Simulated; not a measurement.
Compare A (`C1COCOCCO1`) with its isomer B (`COCCOC(C)=O`).

Program: an electronic-structure code. Geometries: PBE0-D4/def2-TZVP. ΔE: electronic, gas phase. CCSD(T)/CBS is the MP2 limit (def2-TZVPP, def2-QZVPP) plus CCSD(T) − MP2 in def2-TZVPP, frozen cores. DFT in def2-TZVPP. B3LYP here is the variant with VWN-RPA as its local correlation; programs differ in this. One conformer a species, not always the lowest.

(1) Which isomer does CCSD(T)/CBS put lower? Give the gap. (Estimate.)

(2) Give E(B) − E(A) in kcal/mol with HF/def2-TZVPP, PBE-D4, CCSD(T)/def2-TZVPP, B3LYP, B2PLYP, BLYP-D4, ωB97M-V. (Best estimate.)

Largest T1 diagnostic: 0.013.

Answers

(1) The calculation gave: B, by 22.1 kcal/mol.

(2) The calculation gave: HF/def2-TZVPP -26.6, PBE-D4 -22.4, CCSD(T)/def2-TZVPP -22.4, B3LYP -25.6, B2PLYP -24.9, BLYP-D4 -25.2, ωB97M-V -21.8. None reverses the order clearly.

From BLYP to BHLYP (50 % exact exchange), in def2-TZVPP and without D4, E(B) − E(A) moves by +5.5 kcal/mol. In def2-TZVPP, CCSD(T) changes the Hartree–Fock value by +4.3 kcal/mol (the triples alone add −0.3 kcal/mol) and MP2 changes it by +3.6 kcal/mol.

Wall times of runs on species here (18 atoms): PBE0-D4/def2-TZVPP single point (2 runs), 2.2 to 2.4 s each; CCSD(T)/def2-TZVPP single point (2 runs), 15 to 30 s each. They ran on one NVIDIA H100 GPU, with 2 threads of AMD EPYC 7R13. The hosts and some GPUs were shared, and the program was a development build.
